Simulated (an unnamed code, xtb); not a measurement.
# C4H6BF2N: 5 structures ranked

5 gas-phase structures of C4H6BF2N, from a drawn sample of its isomers (lower ones may exist). Each was relaxed with GFN2-xTB; where two conformers were screened, the lower at r2SCAN-D4/def2-SVP is listed:

A. `FB(F)[C@@H]1CC=NC1`, a singlet
B. `FB(F)C[C@@H]1CC=N1`, a singlet
C. `FB(F)[C@@H]1CCC=N1`, a singlet
D. `C[C@]1(B(F)F)CC=N1`, a singlet
E. `C[C@@H]1C=N[C@@H]1B(F)F`, a singlet

**Question.** Which do you expect lowest at r2SCAN-D4/def2-SVP, and how would the others follow?

**Answer.** Calculated order at r2SCAN-D4/def2-SVP: A (0.0), C (8.2), B (96.8), D (102.6), E (109.1) kJ/mol.

Energies above the lowest of each column, in kJ/mol; the last columns are at B3LYP-D3(BJ)/def2-SVP geometries and were run for some of them only (a dash: not run or not comparable):

| structure | GFN2-xTB | HF/STO-3G | r2SCAN-D4/def2-SVP | B3LYP-D3(BJ)/def2-SVP | CCSD(T)/def2-SVP + ΔMP2/def2-TZVPP |
| --- | --- | --- | --- | --- | --- |
| A | 0.0 | 4.0 | 0.0 | 0.0 | 0.0 |
| C | 7.2 | 0.0 | 8.2 | 5.9 | 6.3 |
| B | 108.3 | 120.1 | 96.8 | 95.6 | 91.5 |
| D | 111.9 | 122.2 | 102.6 | – | – |
| E | 113.6 | 126.1 | 109.1 | – | – |

CCSD(T)/def2-SVP + ΔMP2/def2-TZVPP puts A lowest of those it was run on; HF/STO-3G picks C. Flexible structures stand in one conformer each, not always the lowest. Frequencies (GFN2-xTB) were run for A, B, C alone. ΔMP2 is the change of the MP2 energy from the smaller to the larger basis.

Over these structures GFN2-xTB departs from r2SCAN-D4/def2-SVP by 4.4 kJ/mol on average once a common shift is removed. The r2SCAN-D4/def2-SVP energy: about 2 s on a shared host (unnamed code).

Hardware used for the timed runs behind this: 4 threads of Arm Neoverse V1. The machines were shared with other jobs. The unnamed code was a development build.
